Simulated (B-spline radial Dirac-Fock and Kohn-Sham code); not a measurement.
## Magnetic form factor of the 4f shell of Cm⁴⁹⁺

System: curium as Cm⁴⁹⁺, 1s2 2s2 2p6 3s2 3p6 3d10 4s2 4p6 4d10 4f1.

Input file task.json (cfg lists n, l and occupation; rrms is the nuclear radius in fm):

```json
{"items": [{
  "Z": 96,
  "q": 49,
  "cfg": [[1, 0, 2], [2, 0, 2], [2, 1, 6], [3, 0, 2], [3, 1, 6], [3, 2, 10], [4, 0, 2], [4, 1, 6], [4, 2, 10], [4, 3, 1]],
  "A": 247,
  "rrms": 5.8153,
  "do": ["scatter"],
  "s": [0.0, 0.05, 0.1, 0.15, 0.2, 0.25, 0.3, 0.35, 0.4, 0.45, 0.5, 0.6, 0.7, 0.8, 0.9, 1.0, 1.1, 1.2, 1.4, 1.6, 1.8, 2.0, 2.5, 3.0, 3.5, 4.0, 5.0, 6.0],
  "pz": [0, 0.1, 0.2, 0.3, 0.4, 0.5, 0.6, 0.8, 1.0, 1.2, 1.4, 1.6, 1.8, 2.0, 2.5, 3.0, 4.0, 5.0, 7.0, 10.0, 15.0, 20.0, 30.0, 40.0, 60.0, 100.0],
  "hv_scatter": [2000, 10000, 17479.3, 30000, 50000, 100000, 500000, 1000000]
}]}
```

Command: `python xray_run.py task.json out`

Calculated with a radial finite-basis atomic code, using Dirac-Fock densities. ⟨j_K⟩ is the integral of the 4f radial density with the spherical Bessel function j_K(4πsr), s = sin θ/λ.

Hund's rules give S = 1/2, L = 3, J = 5/2 for 4f1, so g = 0.857, and the dipole approximation is F = ⟨j0⟩ + C₂⟨j2⟩ with C₂ = (2 − g)/g = 1.333.

| s (Å⁻¹) | ⟨j0⟩ | ⟨j2⟩ | ⟨j4⟩ | ⟨j6⟩ | F (dipole) |
| --- | --- | --- | --- | --- | --- |
| 0 | 1.0000 | 0.0000 | 0.0000 | 0.0000 | 1.0000 |
| 0.05 | 0.9984 | 0.0006 | 0.0000 | 0.0000 | 0.9992 |
| 0.1 | 0.9936 | 0.0026 | 0.0000 | 0.0000 | 0.9970 |
| 0.15 | 0.9856 | 0.0058 | 0.0000 | 0.0000 | 0.9932 |
| 0.2 | 0.9745 | 0.0102 | 0.0000 | 0.0000 | 0.9880 |
| 0.25 | 0.9604 | 0.0157 | 0.0001 | 0.0000 | 0.9813 |
| 0.3 | 0.9434 | 0.0224 | 0.0002 | 0.0000 | 0.9732 |
| 0.35 | 0.9237 | 0.0300 | 0.0004 | 0.0000 | 0.9638 |
| 0.4 | 0.9015 | 0.0386 | 0.0006 | 0.0000 | 0.9530 |
| 0.45 | 0.8769 | 0.0479 | 0.0009 | 0.0000 | 0.9408 |
| 0.5 | 0.8502 | 0.0580 | 0.0014 | 0.0000 | 0.9275 |
| 0.6 | 0.7911 | 0.0797 | 0.0028 | 0.0001 | 0.8973 |
| 0.7 | 0.7261 | 0.1026 | 0.0049 | 0.0001 | 0.8630 |
| 0.8 | 0.6572 | 0.1259 | 0.0079 | 0.0003 | 0.8251 |
| 0.9 | 0.5863 | 0.1484 | 0.0119 | 0.0006 | 0.7842 |
| 1 | 0.5151 | 0.1694 | 0.0169 | 0.0010 | 0.7409 |
| 1.1 | 0.4453 | 0.1880 | 0.0229 | 0.0017 | 0.6960 |
| 1.2 | 0.3783 | 0.2039 | 0.0298 | 0.0026 | 0.6501 |
| 1.4 | 0.2568 | 0.2256 | 0.0457 | 0.0055 | 0.5577 |
| 1.6 | 0.1565 | 0.2335 | 0.0632 | 0.0099 | 0.4679 |

Radial moments of the shell: ⟨r²⟩ = 0.08763, ⟨r⁴⟩ = 0.01203, ⟨r⁶⟩ = 0.002386 in powers of bohr.
